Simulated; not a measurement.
Someone proposes this structure and relaxes it. Si(Me)4 (intended: SMILES C[Si](C)(C)C), positions of Si2 and C5 exchanged.

```xyz
17

C     -0.3936    -1.2147    -1.4191
Si     1.7204    -0.4096     0.7224
C     -0.0015     1.7854    -0.6678
C     -1.3247    -0.1623     1.3649
C      0.0002    -0.0025     0.0021
H     -1.3678    -1.0124    -1.8544
H     -0.3982    -2.2439    -1.0724
H      0.3413    -1.1429    -2.2155
H      0.2292     2.5015     0.1157
H     -0.9707     2.0522    -1.0788
H      0.7342     1.9151    -1.4559
H     -2.3131     0.0779     0.9847
H     -1.3664    -1.1710     1.7659
H     -1.1226     0.5092     2.1943
H      1.7582    -1.4221     1.1132
H      2.4953    -0.3231    -0.0337
H      1.9798     0.2633     1.5343
```
Charge 0, spin multiplicity 1.

Calculation: B3LYP (VWN5)/def2-TZVP, restricted as run.

After 9 energy evaluations the energy has fallen by 1094.9 kJ/mol and it rearranges, SMILES CC(C)(C)[SiH3]. Against the start: Newly counted as bonds: C1–C5 (1.91 → 1.54 Å), C3–C5 (1.91 → 1.54 Å), C4–C5 (1.91 → 1.54 Å). The end point (C3v): minimum.

Final geometry:
Distances (Å): C1–C5 1.539, C1–H6 1.096, C1–H7 1.093, C1–H8 1.093, Si2–C5 1.904, Si2–H15 1.486, Si2–H16 1.486, Si2–H17 1.486, C3–C5 1.539, C3–H9 1.093, C3–H10 1.096, C3–H11 1.093, C4–C5 1.539, C4–H12 1.096, C4–H13 1.093, C4–H14 1.093; angles (°): C5–C1–H6 110.2, C5–C1–H7 111.8, C5–C1–H8 111.8, H6–C1–H7 107.4, H6–C1–H8 107.4, H7–C1–H8 107.8, C5–Si2–H15 110.5, C5–Si2–H16 110.5, C5–Si2–H17 110.5, H15–Si2–H16 108.4, H15–Si2–H17 108.4, H16–Si2–H17 108.4, C5–C3–H9 111.8, C5–C3–H10 110.2, C5–C3–H11 111.9, H9–C3–H10 107.4, H9–C3–H11 107.8, H10–C3–H11 107.4, C5–C4–H12 110.2, C5–C4–H13 111.9, C5–C4–H14 111.9, H12–C4–H13 107.4, H12–C4–H14 107.4, H13–C4–H14 107.8, C1–C5–Si2 109.4, C1–C5–C3 109.6, C1–C5–C4 109.6, Si2–C5–C3 109.4, Si2–C5–C4 109.4, C3–C5–C4 109.6.

Another start of this set ends 143.9 kJ/mol lower at this level (the intended structure, SMILES C[Si](C)(C)C; Td). Bonds are judged by distance (1.2 times the sum of covalent radii, 1.32 for bridging hydrogen, 1.5 where pieces are held stiffly; atoms across a flat four-ring of two O, N, S or halogen bridges, and doubly bridged s-block atoms, are not joined).
